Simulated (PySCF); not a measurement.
**The 1-electron isoelectronic series, spin-free X2C**

Calculated with PySCF 2.14 from differences of total energies of unrestricted determinants, without spin-orbit coupling. Each ion has its own even-tempered basis scaled to its charge (16s7p4d3f3g for the first); frozen: nothing. Ionisation energies in eV.

| ion | configuration | UHF | LDA | PBE | PBE0 | r2SCAN | NIST (with spin-orbit, Breit and QED) |
| --- | --- | --- | --- | --- | --- | --- | --- |
| Pu⁹³⁺ | 1s1 (2S) | 138934.9 | 138805.8 | 138967.9 | 138959.6 | 138962.5 | 138640.2 ± 2.5 (t) |
| Am⁹⁴⁺ | 1s1 (2S) | 142461.2 | 142330.3 | 142496.6 | 142487.7 | 142490.3 | 142153.5 ± 0.9 (t) |
| Cm⁹⁵⁺ | 1s1 (2S) | 146054.9 | 145922.4 | 146092.9 | 146083.4 | 146085.6 | 145740.1 ± 1.6 (t) |
| Bk⁹⁶⁺ | 1s1 (2S) | 149722.1 | 149588.0 | 149763.0 | 149752.8 | 149754.7 | 149398 ± 5 (t) |
| Cf⁹⁷⁺ | 1s1 (2S) | 153460.7 | 153325.0 | 153504.6 | 153493.6 | 153495.1 | 153124 ± 5 (t) |
| Es⁹⁸⁺ | 1s1 (2S) | 157276.5 | 157139.2 | 157323.6 | 157311.8 | 157312.8 | 156927 ± 6 (t) |
| Fm⁹⁹⁺ | 1s1 (2S) | 161167.2 | 161028.3 | 161217.6 | 161205.0 | 161205.6 | 160808 ± 6 (t) |
| Md¹⁰⁰⁺ | 1s1 (2S) | 165140.4 | 164999.9 | 165194.4 | 165180.9 | 165181.0 | 164764 ± 7 (t) |
| Lr¹⁰²⁺ | 1s1 (2S) | 173334.3 | 173190.7 | 173396.2 | 173380.7 | 173379.8 | 172928 ± 9 (t) |

Question: Interpolate the row of No¹⁰¹⁺.

Answer: configuration 1s1 (2S); UHF 169195.9; LDA 169053.8; PBE 169253.7; PBE0 169239.2; r2SCAN 169238.9; NIST (with spin-orbit, Breit and QED) 168804 ± 7 (t).

Each ion has its own basis, so a series isn't perfectly smooth.

NIST values marked (s) are semi-empirical, (t) theoretical. Open shells are high-spin determinants of the terms that Hund's rules give.
